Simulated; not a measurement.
Reactions of `O[SiH]1[SiH2]S1`.

Program: an electronic-structure code. Geometries: PBE0-D4/def2-TZVP. ΔE: electronic, gas phase. CCSD(T)/CBS is the MP2 limit (def2-TZVPP, def2-QZVPP) plus CCSD(T) − MP2 in def2-TZVPP, frozen cores. This one scheme is used for every species, atoms too. Open shells (•) are unrestricted, without spin–orbit coupling. Spin–orbit coupling would lower the free atoms: a little for O, S, Si. Each species was taken in one conformer, which may not be the lowest.

(1) Order these by ΔE at CCSD(T)/CBS, lowest first. (An estimate is asked.)
A. `O[SiH]1[SiH2]S1` + H₂ → `[SiH2]1[SiH2]S1` + H₂O
B. `O[SiH]1[SiH2]S1` + HCl → `Cl[SiH]1[SiH2]S1` + H₂O
C. `O[SiH]1[SiH2]S1` + NH₃ → `N[SiH]1[SiH2]S1` + H₂O
D. `O[SiH]1[SiH2]S1` + H–F → `F[SiH]1[SiH2]S1` + H₂O
E. `O[SiH]1[SiH2]S1` + CH₄ → `C[SiH]1[SiH2]S1` + H₂O
F. `O[SiH]1[SiH2]S1` → 4 H• + O• + S• + 2 Si•

Largest T1 diagnostic: 0.014, for `F[SiH]1[SiH2]S1`.

## Answers

(1) D (-32.8 kJ/mol), B (-2.2 kJ/mol), C (+37.7 kJ/mol), A (+72.0 kJ/mol), E (+92.5 kJ/mol), F (+2656.6 kJ/mol).

Wall times of runs on species here (2 to 10 atoms): PBE0-D4/def2-TZVPP single point (12 runs), 0.05 to 7.5 s each; MP2/def2-QZVPP single point (6 runs), 7.5 to 36 s each. They ran on 2 threads of various AMD EPYC, Arm Neoverse and Intel Xeon processors (where recorded). Some hosts were shared, and the program was a development build.
